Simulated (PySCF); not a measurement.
# A survey of ²⁹Si NMR shifts

Method: GFN2-xTB geometry, shieldings: GIAO PBE0/pcSseg-1, in PySCF 2.14.0 with density-fitted response routines (in vacuum, relativity neglected, a single conformation, averaged over atoms made equivalent by symmetry, fast rotation or ring inversion).

Shieldings were converted by a linear fit to measured shifts: ²⁹Si (scatter 8.9 ppm rms, 25.8 ppm with the 6 outliers that the fit left out vs TMS, solution or neat liquid). Occasional misses reach two or three times the rms, and more in compound classes unlike the fitted ones.

Problem. Give the ²⁹Si shifts of `CC(=O)[Si@@H]1C=C[C@@H](C=O)[SiH2]1`, `C=C(Cl)C#C[Si@@H](F)/C=C\C`, `CC(=O)[Si]([SiH3])([SiH3])C(F)F`, `C=CC[C@H](F)[SiH2]N(C)C`.

Solution. 
```csv
compound,environment,δ (ppm)
[CH3:1][C:2](=[O:3])[Si@@H:4]1[CH:5]=[CH:6][C@@H:7]([CH:8]=[O:9])[SiH2:10]1,"Si10: silicon bonded to C, Si, 2 H, in a 5-membered ring",-35.4
[CH3:1][C:2](=[O:3])[Si@@H:4]1[CH:5]=[CH:6][C@@H:7]([CH:8]=[O:9])[SiH2:10]1,"Si4: silicon bonded to 2 C, Si, H, in a 5-membered ring",-47.1
C=C(Cl)C#C[Si@@H](F)/C=C\C,"silicon bonded to 2 C, F, H",-27.6
[CH3:1][C:2](=[O:3])[Si:4]([SiH3:5])([SiH3:6])[CH:7]([F:8])[F:9],"Si4: silicon bonded to 2 C, 2 Si",-62.4
[CH3:1][C:2](=[O:3])[Si:4]([SiH3:5])([SiH3:6])[CH:7]([F:8])[F:9],"Si5/6: silicon bonded to Si, 3 H (×2)",-98.7
C=CC[C@H](F)[SiH2]N(C)C,"silicon bonded to C, N, 2 H",-30.5
```

Problem. Order these by ²⁹Si shift, lowest first.
A. COC1=C[Si@H](F)CO1
B. C=CC[C@H]1CC[SiH2]C1
C. C#C[C@@]1(Cl)C([SiH2]F)=C[C@@H]1C

Solution. B (-32.7 ppm, silicon bonded to 2 C, 2 H, in a 5-membered ring), C (-19.3 ppm, silicon bonded to C, F, 2 H), A (8.9 ppm, silicon bonded to 2 C, F, H, in a 5-membered ring).

Cost: 7 timed runs behind this (PBE0/pcSseg-1 NMR shielding; inputs of 15 to 23 atoms) took 48 to 94 s of wall time each (median 73 s), on one thread of various Arm Neoverse and Intel Xeon processors. The hosts were shared with other jobs, which can slow a run.
